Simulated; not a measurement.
Isolated molecules relaxed with PBE0-D4/def2-TZVP; ΔE leaves out vibrations. CBS: MP2 limit from def2 TZ/QZ plus the TZ coupled-cluster correction, frozen cores. This one scheme is used for every species. DFT in def2-TZVPP. B3LYP here is the variant with VWN-RPA as its local correlation; programs differ in this. For Ge outer-core shells are correlated without core-valence functions, which leaves a few kJ/mol of doubt a bond. Scalar relativity is left out up to krypton. Each species was taken in one conformer, which may not be the lowest.

`CBN` + `[SH][GeH3]` → `CB[S][GeH3]` + NH₃  (ligand exchange at a B–N bond)

| level | ΔE (eV) |
| --- | --- |
| ωB97X-V | 0.49 |
| B3LYP | 0.56 |

Task: What does CCSD(T)/CBS give? (Best estimate.)

Result: Computed: +0.43 eV. The listed levels differ from it by 0.06, 0.13 eV.

Largest T1 diagnostic among the species: 0.013.

The D4 term adds −0.07 eV with B3LYP and −0.04 eV with PBE0; it sums over pairs of atoms, weighted by their polarisabilities, and B3LYP, whose exchange is more repulsive, gets the larger term. In def2-TZVPP, CCSD(T) changes the Hartree–Fock value by −0.14 eV (the triples alone add −0.04 eV) and MP2 changes it by −0.18 eV.

CCSD(T)/CBS has its own doubt, a few kJ/mol and more with outer-core shells, so smaller differences from it don't rank the levels.

Wall-clock times of runs on species here (4 to 11 atoms): PBE0-D4/def2-TZVPP single point (4 runs), 0.46 to 2.2 s each on 2 to 4 threads; PBE0-D4/def2-TZVP vibrational analysis (3 runs), 7.5 to 65 s each on 2 threads. They ran on AMD EPYC 7R13 or Intel Xeon Platinum 8488C (where recorded). Some hosts were shared with other jobs. The program was a development build.
